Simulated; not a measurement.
`CCCNC` + `[F][AlH2]` → `CC[CH2][AlH][F]` + CH₃NH₂  (formal exchange of groups at a C–N bond)

Isolated molecules relaxed with PBE0-D4/def2-TZVP; ΔE leaves out vibrations. CCSD(T)/CBS is the MP2 limit (def2-TZVPP, def2-QZVPP) plus CCSD(T) − MP2 in def2-TZVPP, frozen cores. This one scheme is used for every species. Functionals use def2-TZVPP. B3LYP here is the variant with VWN-RPA as its local correlation; programs differ in this. One conformer a species, not always the lowest.

| level | ΔE (kJ/mol) |
| --- | --- |
| ωB97M-V | -53.0 |
| PBE0 | -57.1 |
| B3LYP | -57.0 |
| HF/def2-TZVPP | -47.9 |
| MP2/def2-TZVPP | -52.3 |
| CCSD/def2-TZVPP | -50.6 |
| MP2/def2-QZVPP | -54.3 |
| HF/CBS(def2) | -48.1 |

Q: What does CCSD(T)/CBS give? (Estimate.)

A: the program gave: -53.8 kJ/mol. The listed levels differ from it by 0.8, -3.3, -3.2, 5.9, 1.5, 3.2, -0.5, 5.7 kJ/mol.

Largest T1 diagnostic among the species: 0.012.

The D4 term adds +5.5 kJ/mol with B3LYP and +3.2 kJ/mol with PBE0; it sums over pairs of atoms, weighted by their polarisabilities, and B3LYP, whose exchange is more repulsive, gets the larger term.

CCSD(T)/CBS has its own doubt, a few kJ/mol and more with outer-core shells, so smaller differences from it don't rank the levels.

Wall times of runs on species here (4 to 16 atoms): PBE0-D4/def2-TZVPP single point (4 runs), 0.3 to 3.2 s each; CCSD(T)/def2-TZVPP single point (4 runs), 0.6 s to 5.9 min each. They ran on 2 to 4 threads of various Arm Neoverse and Intel Xeon processors (where recorded). Some hosts were shared, so the times are rough. The program was a development build.
